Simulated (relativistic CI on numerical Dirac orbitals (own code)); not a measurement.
Energy levels of Rg⁹⁺

Method of calculation: Dirac-Coulomb-Breit CI, KLI orbitals optimised for each configuration, model QED (radiative potential, 1s self-energy scaled to tabulated hydrogen-like ionisation energies up to Z = 110 and extrapolated), unscaled Slater integrals (own radial code, finite nucleus).

CI space (outside the closed core [Xe] 4f14 5d10 5f14 6s2): 6p⁶6d², 6p⁶6d7s, 6p⁶7s², 6p⁶6d6f, 6p⁶6d7p, 6p⁶7s7p, 6p⁵6d³, 6p⁶6f², 6p⁶6f7s, 6p⁶6d6g, 6p⁶7p², 6p⁶6d7d, 6p⁶5g7s, 6p⁶6d8s, 6p⁶5g². Double excitations out of closed p, d and f shells are left out; levels of such configurations are missing from the list, as are those of other unlisted configurations, and high levels can miss mixing partners.

The lowest level is 6p⁶6d² ³F2, with 78 % of that term; Hund's rules for 6p⁶6d² give ³F with J = 2, in agreement.

| No. | Configuration | Term | J | E (eV) | % | Landé g | jj configuration (%) |
| --- | --- | --- | --- | --- | --- | --- | --- |
| 1 | 6p⁶6d² | ³F | 2 | 0.0000 | 78 | 0.749 | 6d3/2^2 (98) |
| 2 | 6p⁶6d² | ³P | 0 | 2.5913 | 78 |  | 6d3/2^2 (96) |
| 3 | 6p⁶6d² | ³F | 3 | 3.9004 | 100 | 1.083 | 6d3/2 6d5/2 (100) |
| 4 | 6p⁶6d² | ³P | 2 | 5.1339 | 46 | 1.173 | 6d3/2 6d5/2 (97) |
| 5 | 6p⁶6d² | ¹G | 4 | 5.5406 | 53 | 1.118 | 6d3/2 6d5/2 (91) |
| 6 | 6p⁶6d² | ³P | 1 | 5.6167 | 100 | 1.501 | 6d3/2 6d5/2 (100) |
| 7 | 6p⁶6d² | ³F | 4 | 8.9797 | 53 | 1.132 | 6d5/2^2 (91) |
| 8 | 6p⁶6d² | ³P | 2 | 9.5841 | 51 | 1.243 | 6d5/2^2 (98) |
| 9 | 6p⁶6d² | ¹S | 0 | 12.6193 | 77 |  | 6d5/2^2 (95) |
| 10 | 6p⁶6d7s | ³D | 1 | 17.1702 | 100 | 0.498 | 6d3/2 7s (100) |
| 11 | 6p⁶6d7s | ³D | 2 | 17.7414 | 77 | 1.128 | 6d3/2 7s (95) |
| 12 | 6p⁶6d7s | ³D | 3 | 21.4995 | 100 | 1.333 | 6d5/2 7s (100) |
| 13 | 6p⁶6d7s | ¹D | 2 | 22.8899 | 76 | 1.038 | 6d5/2 7s (95) |
| 14 | 6p⁶6d7p | ³F° | 2 | 30.0825 | 73 | 0.768 | 6d3/2 7p1/2 (99) |
| 15 | 6p⁶6d7p | ³D° | 1 | 31.0835 | 55 | 0.800 | 6d3/2 7p1/2 (97) |
| 16 | 6p⁶6d7p | ³P° | 2 | 35.0556 | 42 | 1.269 | 6d5/2 7p1/2 (98) |
| 17 | 6p⁶6d7p | ³F° | 3 | 35.1833 | 48 | 1.118 | 6d5/2 7p1/2 (98) |
| 18 | 6p⁶7s² | ¹S | 0 | 35.5798 | 98 |  | closed (98) |
| 19 | 6p⁶6d7p | ³D° | 2 | 42.2539 | 48 | 1.042 | 6d3/2 7p3/2 (99) |
| 20 | 6p⁶6d7p | ³P° | 1 | 42.8838 | 50 | 1.070 | 6d3/2 7p3/2 (96) |
| 21 | 6p⁶6d7p | ³F° | 3 | 42.8946 | 51 | 1.086 | 6d3/2 7p3/2 (97) |
| 22 | 6p⁶6d7p | ³P° | 0 | 43.3352 | 94 |  | 6d3/2 7p3/2 (94) |
| 23 | 6p⁵6d³(4F) | ⁵F° | 2 | 46.4977 | 27 | 1.135 | 6p3/2^3 6d3/2^3 (86) |
| 24 | 6p⁶7s7p | ³P° | 0 | 46.8476 | 94 |  | 7s 7p1/2 (94) |
| 25 | 6p⁵6d³(4F) | ⁵D° | 1 | 46.9001 | 41 | 1.019 | 6p3/2^3 6d3/2^3 (80) |
| 26 | 6p⁶6d7p | ³F° | 4 | 46.9824 | 99 | 1.250 | 6d5/2 7p3/2 (99) |
| 27 | 6p⁶6d7p | ³D° | 3 | 46.9930 | 62 | 1.210 | 6d5/2 7p3/2 (96) |
| 28 | 6p⁶6d7p | ³P° | 2 | 47.0966 | 49 | 1.252 | 6d5/2 7p3/2 (99) |
| 29 | 6p⁶7s7p | ³P° | 1 | 47.5453 | 32 | 1.283 | 6d5/2 7p3/2 (52) |
| 30 | 6p⁵6d³(4F) | ⁵D° | 0 | 47.5500 | 75 |  | 6p3/2^3 6d3/2^3 (79) |

Energies count from the lowest computed level; ° marks odd parity. Percentages are summed over parent terms; the parents shown are those of the largest component, closed shells are left out there. Filled j subshells are mostly left out of the jj labels.

The mean weight of the leading LS term, summed over parents, in these 30 levels is 68 %, and that of the leading jj configuration (from the same eigenvectors) 94 %, so jj coupling describes them better and the LS labels are nominal.

At this charge energies of transitions that change n are usually good to better than 1 %, and those within a shell (Δn = 0) to a few per cent. Terms inside the open d or f shell come out 10 to 20 % too wide with unscaled integrals. Levels and lines within the n = 5 or 6 shells can be off by up to 10 % or somewhat more, and those that change n by about 2 %, since core polarisation is missing.

LS names give the leading component of a level, which can be under half, so a name can repeat, a term be missing and a line seem to break the LS rules.

Time and hardware: the calculation behind this took 3.6 s (wall time) on one thread of Arm Neoverse N1. The host was shared with other jobs, which can slow a run.
